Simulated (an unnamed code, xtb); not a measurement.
Zero-point energy: GFN2-xTB against PBE0 for 9 heavy main-group (beyond krypton) species (kcal/mol; each level at its own relaxed geometries; xtb for GFN2-xTB; the unnamed code for the rest; where no basis is named, def2-TZVP with def2 ECPs; DFT functionals carry a dispersion term only where D3 is named).

| species | quantity | GFN2-xTB |
|---|---|---|
| GaI3, singlet | harmonic zero-point energy | 1.41 |
| dimethyl telluride (SMILES C[Te]C), singlet | harmonic zero-point energy | 45.31 |
| tellurium hexafluoride (SMILES F[Te](F)(F)(F)(F)F), singlet | harmonic zero-point energy | 6.02 |
| [HI2Si]+, singlet | harmonic zero-point energy | 6.24 |
| SnH(SiH3)3, singlet | harmonic zero-point energy | 48.81 |
| [I3Si]+, singlet | harmonic zero-point energy | 2.19 |
| SnCl4, singlet | harmonic zero-point energy | 2.39 |
| [GaI2]+, singlet | harmonic zero-point energy | 0.89 |
| SnI4, singlet | harmonic zero-point energy | 1.44 |

Task: In which direction, and by how much, should these GFN2-xTB values differ from PBE0?

Result: Over these rows GFN2-xTB lies above PBE0 in 2 and below it in 7. Mean signed difference -0.76 kcal/mol (median -0.12), mean absolute 0.77 kcal/mol. Range: -3.62 (tellurium hexafluoride (SMILES F[Te](F)(F)(F)(F)F), singlet) to +0.05 (GaI3, singlet); the mean absolute value is 5.7 % of the mean PBE0 value.

| species | quantity | GFN2-xTB | PBE | PBE0 | GFN2-xTB − PBE0 |
|---|---|---|---|---|---|
| tellurium hexafluoride (SMILES F[Te](F)(F)(F)(F)F), singlet | harmonic zero-point energy | 6.02 | 8.87 | 9.64 | -3.62 |
| SnH(SiH3)3, singlet | harmonic zero-point energy | 48.81 | 48.85 | 50.50 | -1.69 |
| SnCl4, singlet | harmonic zero-point energy | 2.39 | 2.87 | 3.06 | -0.67 |
| dimethyl telluride (SMILES C[Te]C), singlet | harmonic zero-point energy | 45.31 | 44.47 | 45.86 | -0.55 |
| [GaI2]+, singlet | harmonic zero-point energy | 0.89 | 0.97 | 1.01 | -0.12 |
| SnI4, singlet | harmonic zero-point energy | 1.44 | 1.45 | 1.55 | -0.11 |
| [HI2Si]+, singlet | harmonic zero-point energy | 6.24 | 6.08 | 6.35 | -0.10 |
| [I3Si]+, singlet | harmonic zero-point energy | 2.19 | 2.07 | 2.17 | +0.02 |
| GaI3, singlet | harmonic zero-point energy | 1.41 | 1.29 | 1.36 | +0.05 |

PBE0 is itself an approximate functional, so these are differences between two approximations. How the rows were picked: each rests on the lowest structure that PBE0 found for a species, here main-group singlets alone, and only if it has the bonds drawn (isomer and cluster sets apart). 23 such values of this class stand on points that pass the checks (modes over 15 cm⁻¹, clear bonding, no singlet with degenerate open orbitals and, where defined, T1 under 0.022 for singlets or 0.03 for open shells and <S²> within 0.1 of the pure value); species with a large T1 in CCSD(T) are not taken. For 19 of them GFN2-xTB reaches like points (same bonds, angles within 12°, torsions within 30°, angle sums at three-coordinate atoms within 8°) that pass too; the other 4 are left out, so the spread may be understated. These 9, one a species, are a random draw from those not tabulated elsewhere. Differences are taken before rounding.
